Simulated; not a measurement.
Reactions of C3H9Cl3SiSn, SMILES `C[Si](C)(C)[Sn]([Cl])([Cl])[Cl]`.

Gas-phase electronic energies from the program, PBE0-D4/def2-TZVP geometries. CCSD(T)/CBS adds triple-zeta CCSD(T) − MP2 to the extrapolated MP2 energy (def2 sets, frozen cores). This one scheme is used for every species. DFT in def2-TZVPP. Elements past krypton have def2 core potentials. For Br, Sn outer-core shells are correlated without core-valence functions, which leaves a few kJ/mol of doubt a bond. Scalar relativity is left out up to krypton. Each species was taken in one conformer, which may not be the lowest.

| reaction | B2PLYP (kcal/mol) | HF/CBS(def2) (kcal/mol) | CCSD(T)/CBS(def2) (kcal/mol) |
| --- | --- | --- | --- |
| `C[Si](C)(C)[Sn]([Cl])([Cl])[Cl]` + `[AlH2][SH]` → `[SH][Sn]([Cl])([Cl])[Cl]` + `C[Si](C)(C)[AlH2]` | 34.7 | 32.7 | 34.6 |
| `C[Si](C)(C)[Sn]([Cl])([Cl])[Cl]` → `[Cl][Sn][Cl]` + `C[Si](C)(C)Cl` | -6.9 | -7.7 | -0.3 |
| `C[Si](C)(C)[Sn]([Cl])([Cl])[Cl]` + `CCN(C)C` → `CC[N](C)[Sn]([Cl])([Cl])[Cl]` + `C[Si](C)(C)C` | 0.0 | 0.5 | -2.3 |
| `C[Si](C)(C)[Sn]([Cl])([Cl])[Cl]` + HBr → `[Cl][Sn]([Cl])([Cl])[Br]` + `C[SiH](C)C` | -6.8 | -13.4 | -6.0 |
| `C[Si](C)(C)[Sn]([Cl])([Cl])[Cl]` + `BOC` → `C[O][Sn]([Cl])([Cl])[Cl]` + `B[Si](C)(C)C` | 56.2 | 52.3 | 54.6 |
| `C[Si](C)(C)[Sn]([Cl])([Cl])[Cl]` + H–F → `[F][Sn]([Cl])([Cl])[Cl]` + `C[SiH](C)C` | 4.2 | -2.9 | 7.5 |
| `C[Si](C)(C)[Sn]([Cl])([Cl])[Cl]` + NH₃ → `[NH2][Sn]([Cl])([Cl])[Cl]` + `C[SiH](C)C` | 14.0 | 9.4 | 15.4 |
| `C[Si](C)(C)[Sn]([Cl])([Cl])[Cl]` + `C#CO` → `C#[C][Sn]([Cl])([Cl])[Cl]` + `C[Si](C)(C)O` | -33.7 | -39.8 | -35.2 |

Largest T1 diagnostic: 0.014, for `[Cl][Sn][Cl]`.

Wall times of runs on species here (2 to 17 atoms): PBE0-D4/def2-TZVPP single point (22 runs), 0.15 to 12 s each on 2 to 5 threads, plus one NVIDIA H100 GPU for 3 of the runs; PBE0-D4/def2-TZVP vibrational analysis (20 runs), 1.2 s to 8.9 min each on 2 to 5 threads, plus one NVIDIA H100 GPU for 3 of the runs. They ran on various AMD EPYC and Arm Neoverse processors (where recorded). Some hosts and some GPUs were shared with other jobs. The program was a development build.
